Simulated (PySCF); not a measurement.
Excitations are Tamm–Dancoff values on a coarser integration grid. The basis has no diffuse functions, so Rydberg states are missing or too high.

Species: C10H8, SMILES `C1C(=C)C=c2ccccc2=1` (charge 0, multiplicity 1).

**Question.** What LUMO, HOMO and S1 excitation (TDA) does PySCF with PBE-D3(BJ)/def2-TZVP // PBE-D3(BJ)/def2-SVP give?

**Answer.** 
```json
{
  "LUMO": "-3.47 eV",
  "HOMO": "-4.56 eV",
  "S1 excitation (TDA)": "1.70 eV"
}
```
